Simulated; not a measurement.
The numbers below are computed, except where a source is named.
All-electron atom: the francium ion Fr37+ in [Kr] 4d10 4f4. Code: a radial shooting solver on a logarithmic mesh with Libxc functionals. Model: scalar-relativistic Kohn-Sham, PBE, spin-polarised, spherical densities, finite nucleus; open shells are filled with parallel spins first (spin-orbit coupling, left out, can overturn this in heavy ions); Fermi nuclear charge, rms radius 5.6951 fm.

Radial electron density D(r) = 4 pi r^2 rho(r):

```
   r/bohr * D(r) (the largest magnitude, 168, reaches the edge; | marks zero)
 0.001417 |        *
 0.001611 |         *
 0.001831 |           *
 0.002081 |             *
 0.002365 |               *
 0.002688 |                  *
 0.003055 |                    *
 0.003472 |                       *
 0.003946 |                          *
 0.004485 |                             *
 0.005097 |                                *
 0.005793 |                                  *
 0.006584 |                                    *
 0.007483 |                                      *
 0.008505 |                                       *
 0.009666 |                                       *
  0.01099 |                                       *
  0.01249 |                                      *
  0.01419 |                                     *
  0.01613 |                                   *
  0.01833 |                                   *
  0.02083 |                                   *
  0.02368 |                                     *
  0.02691 |                                        *
  0.03059 |                                            *
  0.03505 |                                                 *
  0.03983 |                                                    *
  0.04527 |                                                      *
  0.05145 |                                                     *
  0.05848 |                                                  *
  0.06646 |                                              *
  0.07554 |                                           *
  0.08585 |                                           *
  0.09758 |                                             *
   0.1109 |                                                 *
    0.126 |                                                  *
   0.1433 |                                                *
   0.1628 |                                         *
   0.1851 |                                *
   0.2103 |                          *
    0.239 |                        *
   0.2717 |                         *
   0.3088 |                           *
   0.3509 |                          *
   0.3989 |                     *
   0.4533 |              *
   0.5152 |       *
   0.5856 |   *
   0.6656 |*
   0.7564 *
   0.8597 *
   0.9771 *
    1.111 *
    1.262 *
```

D(r) has 4 maxima, at r = 0.00951, 0.0460, 0.125, 0.316 bohr, and minima at 0.0189, 0.0812, 0.237 bohr, inside which lie 1.86, 10.94, 29.72 electrons.

Run time: the run behind this took 0.22 s (wall time) on one thread (processor not recorded).
